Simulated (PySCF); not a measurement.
C3H9O2Si, charge +1, singlet, geometry from GFN2-xTB (a state made from the parent by changing its charge); B3LYP/STO-3G run with PySCF.

Here is a job for PySCF.
```python
from pyscf import gto, scf, dft

mol = gto.M(
    atom='''
C    -2.44274558   -1.08809767    0.03961529
O    -1.06054902   -0.77186697   -0.02059282
Si   -0.01313020    0.39409487    0.04503691
C    -0.26510611    2.22953289    0.26665799
O     1.48864637   -0.00330412   -0.09535812
C     2.39692074   -1.07912590   -0.27804020
H    -3.01003715   -0.46201065   -0.64712299
H    -2.54392873   -2.13406261   -0.24756349
H    -2.80999092   -0.95053070    1.05582965
H     0.08715848    2.78198290   -0.60481628
H    -1.31341876    2.48184224    0.42192258
H     0.30129935    2.60198311    1.12054823
H     3.10954147   -1.05419355    0.54588751
H     2.92172128   -0.91769704   -1.21926212
H     1.88228444   -2.03712884   -0.29773090
''',
    basis='sto-3g',
    charge=1,
    verbose=4,
)

mf = dft.RKS(mol)
mf.xc = 'b3lyp'
mf.kernel()
```

Output, abridged:

```
PySCF version 2.14.0

[INPUT] verbose = 4
[INPUT] num. atoms = 15
[INPUT] num. electrons = 56
[INPUT] charge = 1
[INPUT] spin (= nelec alpha-beta = 2S) = 0
[INPUT] symmetry False subgroup None
[INPUT] Mole.unit = angstrom
[INPUT] Symbol           X                Y                Z      unit          X                Y                Z       unit  Magmom
[INPUT]  1 C     -2.442745580000  -1.088097670000   0.039615290000 AA   -4.616120138192  -2.056206593077   0.074862048445 Bohr   0.0
[INPUT]  2 O     -1.060549020000  -0.771866970000  -0.020592820000 AA   -2.004147189476  -1.458617177898  -0.038914789932 Bohr   0.0
[INPUT]  3 Si    -0.013130200000   0.394094870000   0.045036910000 AA   -0.024812481961   0.744731371396   0.085107425397 Bohr   0.0
[INPUT]  4 C     -0.265106110000   2.229532890000   0.266657990000 AA   -0.500977941849   4.213206547810   0.503910570027 Bohr   0.0
[INPUT]  5 O      1.488646370000  -0.003304120000  -0.095358120000 AA    2.813133935628  -0.006243881883  -0.180200730553 Bohr   0.0
[INPUT]  6 C      2.396920740000  -1.079125900000  -0.278040200000 AA    4.529523740890  -2.039252404925  -0.525419829619 Bohr   0.0
[INPUT]  7 H     -3.010037150000  -0.462010650000  -0.647122990000 AA   -5.688145838266  -0.873073595132  -1.222885220010 Bohr   0.0
[INPUT]  8 H     -2.543928730000  -2.134062610000  -0.247563490000 AA   -4.807328580113  -4.032793865575  -0.467827194542 Bohr   0.0
[INPUT]  9 H     -2.809990920000  -0.950530700000   1.055829650000 AA   -5.310113251315  -1.796242695991   1.995228872695 Bohr   0.0
[INPUT] 10 H      0.087158480000   2.781982900000  -0.604816280000 AA    0.164705656633   5.257185764223  -1.142937124878 Bohr   0.0
[INPUT] 11 H     -1.313418760000   2.481842240000   0.421922580000 AA   -2.482001743266   4.690002117977   0.797318121970 Bohr   0.0
[INPUT] 12 H      0.301299350000   2.601983110000   1.120548230000 AA    0.569373253009   4.917035458644   2.117529264066 Bohr   0.0
[INPUT] 13 H      3.109541470000  -1.054193550000   0.545887510000 AA    5.876181751277  -1.992137091783   1.031577888721 Bohr   0.0
[INPUT] 14 H      2.921721280000  -0.917697040000  -1.219262120000 AA    5.521253031514  -1.734196070924  -2.304071480857 Bohr   0.0
[INPUT] 15 H      1.882284440000  -2.037128840000  -0.297730900000 AA    3.557002080130  -3.849615588053  -0.562629859820 Bohr   0.0

nuclear repulsion = 315.021430954315
number of shells = 29
number of NR pGTOs = 129
number of NR cGTOs = 43
basis = sto-3g
ecp = {}

******** <class 'pyscf.dft.rks.RKS'> ********
method = RKS
initial guess = minao
damping factor = 0
level_shift factor = 0
DIIS = <class 'pyscf.scf.diis.CDIIS'>
diis_start_cycle = 1
diis_space = 8
diis_damp = 0
SCF conv_tol = 1e-09
SCF conv_tol_grad = None
SCF max_cycles = 50
direct_scf = True
direct_scf_tol = 1e-13
XC library pyscf.dft.libxc version 7.1.2
    S. Lehtola, C. Steigemann, M. J. T. Oliveira, and M. A. L. Marques,  SoftwareX 7, 1–5 (2018)
XC functionals = b3lyp
    P. J. Stephens, F. J. Devlin, C. F. Chabalowski, and M. J. Frisch,  J. Phys. Chem. 98, 11623 (1994)
radial grids:
    Treutler-Ahlrichs [JCP 102, 346 (1995); DOI:10.1063/1.469408] (M4) radial grids

becke partition: Becke, JCP 88, 2547 (1988); DOI:10.1063/1.454033
pruning grids: <function nwchem_prune>
grids dens level: 3
symmetrized grids: False
atomic radii adjust function: <function treutler_atomic_radii_adjust>
small_rho_cutoff = 0
Set gradient conv threshold to 3.16228e-05
Initial guess from minao.
tot grids = 177976
init E= -553.363504364433
  HOMO = -0.374980695501423  LUMO = -0.0220505191903966  gap/eV = 9.60372
cycle= 1 E= -552.454201814531  delta_E= 0.909  |g|= 0.721  |ddm|= 4.67
  HOMO = -0.243358798845413  LUMO = -0.0970026439518617  gap/eV = 3.98255
cycle= 2 E= -552.200450040135  delta_E= 0.254  |g|= 1.19  |ddm|= 2.64
  HOMO = -0.401208207800732  LUMO = -0.141528252339508  gap/eV = 7.06625
cycle= 3 E= -552.644477473813  delta_E= -0.444  |g|= 0.11  |ddm|= 1.68
  HOMO = -0.394910785306435  LUMO = -0.136218305202697  gap/eV = 7.03938
cycle= 4 E= -552.647608816815  delta_E= -0.00313  |g|= 0.0512  |ddm|= 0.221
  HOMO = -0.395531426254198  LUMO = -0.135250970425122  gap/eV = 7.08259
cycle= 5 E= -552.648165134922  delta_E= -0.000556  |g|= 0.0295  |ddm|= 0.102
  HOMO = -0.396858404054421  LUMO = -0.135341323096998  gap/eV = 7.11624
cycle= 6 E= -552.648439082268  delta_E= -0.000274  |g|= 0.00188  |ddm|= 0.0418
  HOMO = -0.397245179381429  LUMO = -0.135470745487441  gap/eV = 7.12325
cycle= 7 E= -552.64844026152  delta_E= -1.18e-06  |g|= 0.000538  |ddm|= 0.00318
  HOMO = -0.397259503667801  LUMO = -0.135472800563935  gap/eV = 7.12358
cycle= 8 E= -552.648440352575  delta_E= -9.11e-08  |g|= 5.99e-05  |ddm|= 0.000818
  HOMO = -0.397246269196277  LUMO = -0.13545169390102  gap/eV = 7.12379
cycle= 9 E= -552.64844035418  delta_E= -1.61e-09  |g|= 1.19e-05  |ddm|= 0.000155
  HOMO = -0.397248766383673  LUMO = -0.135457557052215  gap/eV = 7.12370
cycle= 10 E= -552.648440354255  delta_E= -7.44e-11  |g|= 7.79e-07  |ddm|= 2.71e-05
  HOMO = -0.397248526101188  LUMO = -0.135457223721408  gap/eV = 7.12370
Extra cycle  E= -552.648440354253  delta_E= 1.82e-12  |g|= 8.35e-07  |ddm|= 2.68e-06
converged SCF energy = -552.648440354253
```
